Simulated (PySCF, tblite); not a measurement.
Isomers of [C7H16P]+ (charge +1), one GFN2-xTB conformer each. Single-point energies are computed at PBE0/pcSseg-1 (PySCF, gas phase, no added dispersion term), electronic only.

Problem. Rank them by PBE0/pcSseg-1 energy, lowest first (kcal/mol).
A. `[CH3:1][CH2:2][P@@H+:3]1[CH2:4][CH2:5][CH2:6][C@@H:7]1[CH3:8]` (charge +1) with C1–C2–P3–C4 -67°, C2–P3–C4–C5 -135°, P3–C4–C5–C6 37°, C4–C5–C6–C7 -52°, C5–C6–C7–C8 164°
B. `[CH2:1]=[C:2]([CH3:3])[PH2+:4][CH2:5][CH2:6][CH2:7][CH3:8]` (charge +1) with C1–C2–P4–C5 -111°, C2–P4–C5–C6 169°, P4–C5–C6–C7 51°, C5–C6–C7–C8 59°
C. `[CH3:1][CH2:2][C@@H:3]1[C@@H:4]([CH2:5][CH3:6])[PH+:7]1[CH3:8]` (charge +1) with C1–C2–C3–C4 154°, C3–C4–C5–C6 153°
D. `[CH2:1]=[CH:2][P@H+:3]([CH3:4])[CH2:5][CH2:6][CH2:7][CH3:8]` (charge +1) with C1–C2–P3–C4 -121°, C2–P3–C5–C6 174°, P3–C5–C6–C7 56°, C5–C6–C7–C8 174°
E. `[CH3:1][C:2]([CH3:3])([CH3:4])[CH:5]1[CH2:6][PH2+:7][CH2:8]1` (charge +1) with C2–C5–C6–P7 142°, C5–C6–P7–C8 -14°, C6–P7–C8–C5 14°, C2–C5–C8–P7 -142°
F. `C(C)(C)([P@@H+]1C[C@H]1C)C`
G. `[CH3:1][CH2:2][C@@H:3]1[CH2:4][CH2:5][P@@H+:6]1[CH2:7][CH3:8]` (charge +1) with C1–C2–C3–C4 173°, C5–P6–C7–C8 76°, C2–C3–C4–C5 -139°, C3–C4–C5–P6 18°, C4–C5–P6–C7 102°, C2–C3–P6–C5 138°

Solution. A (0.0), G (20.4), D (22.8), C (31.3), F (32.0), E (33.7), B (33.8).

Neighbours under 5.0 kcal/mol apart (CC[C@@H]1CC[P@@H+]1CC and C=C[P@H+](C)CCCC; CC[C@@H]1[C@@H](CC)[PH+]1C and C[C@@H]1C[P@H+]1C(C)(C)C; C[C@@H]1C[P@H+]1C(C)(C)C and CC(C)(C)C1C[PH2+]C1; CC(C)(C)C1C[PH2+]C1 and C=C(C)[PH2+]CCCC) can change places with a better method, another conformer or zero-point energy. GFN2-xTB itself gives, in the same order: 0.0, 18.8, 28.9, 34.0, 33.2, 27.4, 31.6. Both levels put the same isomer lowest; measured from each level's own lowest isomer, the values differ by up to 6.3 kcal/mol (CC(C)(C)C1C[PH2+]C1: 27.4 against 33.7).

Problem. Which frontier levels and rotational constants go with these structures?

Solution. 
```json
{"SMILES": "CC[P@@H+]1CCC[C@@H]1C", "HOMO (eV, PBE0/pcSseg-1)": "-13.54", "LUMO (eV)": "-3.98", "A, B, C (MHz)": "2353, 1352, 967.4"}
{"SMILES": "CC[C@@H]1CC[P@@H+]1CC", "HOMO (eV, PBE0/pcSseg-1)": "-13.31", "LUMO (eV)": "-4.74", "A, B, C (MHz)": "2179, 1288, 931.4"}
{"SMILES": "C=C[P@H+](C)CCCC", "HOMO (eV, PBE0/pcSseg-1)": "-12.84", "LUMO (eV)": "-5.24", "A, B, C (MHz)": "3298, 757.9, 716.6"}
{"SMILES": "CC[C@@H]1[C@@H](CC)[PH+]1C", "HOMO (eV, PBE0/pcSseg-1)": "-12.89", "LUMO (eV)": "-4.74", "A, B, C (MHz)": "2450, 1064, 823.5"}
{"SMILES": "C[C@@H]1C[P@H+]1C(C)(C)C", "HOMO (eV, PBE0/pcSseg-1)": "-13.04", "LUMO (eV)": "-4.92", "A, B, C (MHz)": "3029, 1012, 970.5"}
{"SMILES": "CC(C)(C)C1C[PH2+]C1", "HOMO (eV, PBE0/pcSseg-1)": "-12.76", "LUMO (eV)": "-5.35", "A, B, C (MHz)": "3082, 1054, 977.7"}
{"SMILES": "C=C(C)[PH2+]CCCC", "HOMO (eV, PBE0/pcSseg-1)": "-12.46", "LUMO (eV)": "-5.19", "A, B, C (MHz)": "3372, 797.4, 738.5"}
```

Problem. What happens when harmonic zero-point energies from GFN2-xTB frequencies are added?

Solution. 
| SMILES | ZPE (kcal/mol) | electronic (kcal/mol) | with ZPE (kcal/mol) |
| --- | --- | --- | --- |
| CC[P@@H+]1CCC[C@@H]1C | 133.4 | 0.0 | 0.0 |
| CC[C@@H]1CC[P@@H+]1CC | 132.7 | 20.4 | 19.7 |
| C=C[P@H+](C)CCCC | 130.8 | 22.8 | 20.2 |
| CC[C@@H]1[C@@H](CC)[PH+]1C | 131.5 | 31.3 | 29.5 |
| C[C@@H]1C[P@H+]1C(C)(C)C | 131.2 | 32.0 | 29.8 |
| CC(C)(C)C1C[PH2+]C1 | 131.9 | 33.7 | 32.2 |
| C=C(C)[PH2+]CCCC | 130.7 | 33.8 | 31.1 |

The zero-point energies span 2.7 kcal/mol. The lowest isomer stays, but the order above it changes.

Wall time of the runs with 24 atoms in the input, where recorded: PBE0/pcSseg-1 NMR shielding in PySCF (7 runs), 47 s to 2.6 min each. They ran on one thread of Arm Neoverse V2 (where recorded). Each time covers all that its run computed. Some hosts were shared, so the times are rough.
